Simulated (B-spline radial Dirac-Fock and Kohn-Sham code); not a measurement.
**Magnetic form factor of the 4f shell of Po³¹⁺**

System: polonium as Po³¹⁺ in the configuration [Kr] 4d10 4f7.

Calculated with an atomic code on a B-spline grid, using Dirac-Fock orbitals of the configuration average with a finite nucleus. ⟨j_K⟩ is the integral of the 4f radial density with the spherical Bessel function j_K(4πsr), s = sin θ/λ.

Hund's rules give S = 7/2, L = 0, J = 7/2 for 4f7, so g = 2.000, and the dipole approximation is F = ⟨j0⟩ + C₂⟨j2⟩ with C₂ = (2 − g)/g = 0.000.

```
s (Å⁻¹)    ⟨j0⟩    ⟨j2⟩    ⟨j4⟩    ⟨j6⟩  F (dipole)
      0  1.0000  0.0000  0.0000  0.0000      1.0000
   0.05  0.9971  0.0012  0.0000  0.0000      0.9971
    0.1  0.9884  0.0046  0.0000  0.0000      0.9884
   0.15  0.9741  0.0103  0.0000  0.0000      0.9741
    0.2  0.9545  0.0180  0.0001  0.0000      0.9545
   0.25  0.9298  0.0277  0.0003  0.0000      0.9298
    0.3  0.9004  0.0389  0.0006  0.0000      0.9004
   0.35  0.8669  0.0516  0.0012  0.0000      0.8669
    0.4  0.8298  0.0654  0.0019  0.0000      0.8298
   0.45  0.7895  0.0801  0.0030  0.0001      0.7895
    0.5  0.7468  0.0952  0.0044  0.0001      0.7468
    0.6  0.6561  0.1257  0.0084  0.0004      0.6561
    0.7  0.5623  0.1547  0.0141  0.0008      0.5623
    0.8  0.4697  0.1802  0.0215  0.0016      0.4697
    0.9  0.3816  0.2009  0.0306  0.0029      0.3816
      1  0.3007  0.2158  0.0409  0.0048      0.3007
    1.1  0.2287  0.2247  0.0520  0.0074      0.2287
    1.2  0.1664  0.2278  0.0633  0.0106      0.1664
    1.4  0.0714  0.2188  0.0847  0.0192      0.0714
    1.6  0.0115  0.1953  0.1015  0.0296      0.0115
```

Radial moments of the shell: ⟨r²⟩ = 0.1579, ⟨r⁴⟩ = 0.04095, ⟨r⁶⟩ = 0.01589 in powers of bohr.
